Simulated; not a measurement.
Problem. All-electron atom: U IV in [Rn] 5f3. All-electron calculation, Dirac Kohn-Sham, PBEsol, spin-unpolarised, spherical densities, finite nucleus; open shells fill j = l - 1/2 first; Fermi nuclear charge, rms radius 5.8571 fm. Program: a radial shooting solver on a logarithmic mesh with Libxc functionals.

Spin-orbit splittings of the eigenvalues, e(l+1/2) - e(l-1/2), with zeta = 2 splitting/(2l+1) and mean radii in bohr:

| shell | occ. | splitting (eV) | zeta (eV) | <r> j=l-1/2 | <r> j=l+1/2 |
|---|---|---|---|---|---|
| 2p | 6 | 3825 | 2550 | 0.04577 | 0.05600 |
| 3p | 6 | 881.1 | 587.4 | 0.1383 | 0.1567 |
| 3d | 10 | 178.9 | 71.56 | 0.1351 | 0.1405 |
| 4p | 6 | 229.8 | 153.2 | 0.3184 | 0.3550 |
| 4d | 10 | 42.29 | 16.91 | 0.3517 | 0.3627 |
| 4f | 14 | 11.02 | 3.147 | 0.3521 | 0.3575 |
| 5p | 6 | 54.42 | 36.28 | 0.6949 | 0.7743 |
| 5d | 10 | 8.062 | 3.225 | 0.8686 | 0.8970 |
| 5f | 3 | 0.8712 | 0.2489 | 1.402 | 1.436 |
| 6p | 6 | ? | ? | 1.633 | 1.846 |

Estimate the 6p splitting.

Solution. 9.162 eV (zeta = 6.108 eV).

Run time: the calculation behind this took 0.2 s (wall time) on one thread (processor not recorded).
